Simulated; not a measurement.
Species: Ac50+. Configuration: [Kr] 4d3 (the NIST ground configuration). All-electron calculation, scalar-relativistic Kohn-Sham, PBE, spin-polarised, spherical densities, finite nucleus; open shells are filled with parallel spins first (spin-orbit coupling, left out, can overturn this in heavy ions); Fermi nuclear charge, rms radius 5.6697 fm. Program: a radial shooting solver on a logarithmic mesh with Libxc functionals.

Normalised radial functions P(r) = r R(r), r in bohr:

```
   r/bohr * 3d down (the largest magnitude, 2.75, reaches the edge; | marks zero)
  0.00165 *
 0.002365 *
 0.003389 *
 0.004819 *
 0.006908 *
 0.009901 |*
  0.01408 | *
  0.02018 |   *
  0.02892 |        *
  0.04146 |                  *
  0.05895 |                                *
  0.08449 |                                               *
   0.1211 |                                                      *
   0.1722 |                                            *
   0.2468 |                     *
   0.3538 |     *
   0.5071 |*
    0.721 *
    1.033 *
```

3d down: eigenvalue -5724.9 eV, 0 radial nodes, <r> = 0.142 bohr, 90 % of the charge inside 0.218 bohr.

The calculation behind this took 0.17 s on one thread (processor not recorded).
